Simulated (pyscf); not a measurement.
F–GeH₂–GeH₃ (SMILES [F][GeH2][GeH3]) → GeH₂ (SMILES [GeH2]) [singlet] + F–GeH₃ (SMILES [F][GeH3]) (1,1-elimination; singlet surface; Ge–Ge, F–Ge broken, F–Ge formed). Single points on ωB97X-D3(BJ)/def2-SVP structures (PySCF, gas phase). Correlated levels are frozen-core, on RHF or UHF. ΔMP2 is the change of the MP2 total energy from the triple- to the quadruple-zeta basis. Energies in kcal/mol from the reactant's lowest minimum found.

```
level                             barrier  reaction energy
--------------------------------  -------  ---------------
ωB97X-D3(BJ)/def2-TZVP               46.0            +52.3
r²SCAN/def2-TZVP                     42.4            +50.6
B3LYP-D3(BJ)/def2-TZVP               41.6            +44.3
PBE0-D3(BJ)/def2-TZVP                43.5            +49.9
ωB97M-D3(BJ)/def2-TZVP               42.3            +43.5
HF/def2-TZVP                          [?]            +38.8
CCSD(T)/def2-TZVPP + ΔMP2(QZVPP)      [?]              [?]
```

**Question.** What belongs in the gaps?

**Answer.** 
- HF/def2-TZVP, barrier: 51.2
- CCSD(T)/def2-TZVPP + ΔMP2(QZVPP), barrier: 45.7
- CCSD(T)/def2-TZVPP + ΔMP2(QZVPP), reaction energy: +47.5

On the product side the descent ends in an adduct with a F–Ge contact, 11.6 kcal/mol under the separated species and 5.2 kcal/mol under the saddle at ωB97X-D3(BJ)/def2-TZVP. At ωB97X-D3(BJ)/def2-TZVP, r²SCAN, B3LYP-D3(BJ), PBE0-D3(BJ), ωB97M-D3(BJ)/def2-TZVP, CCSD(T) the saddle lies under the separated products, which points to a path from their complex (located at ωB97X-D3(BJ) alone), and parting the products costs more than the saddle. What is counted as broken (F–Ge) persists as a longer contact in the product adduct; parting that adduct is a step of its own. The saddle shown is that of the F shift; a second one, in which H shifts in place of F, was located between the same reactant and products. Neither need be the lowest. The CCSD(T) − MP2 part came from the unnamed code, without density fitting, on the same reference. The frozen core leaves the outer d or s,p core shells of the metals and heavy elements correlated in the MP2 and CC values, and def2-TZVPP describes them poorly, which can shift differences by a few kcal/mol. Elements up to Kr have no core potential and no relativistic terms here.
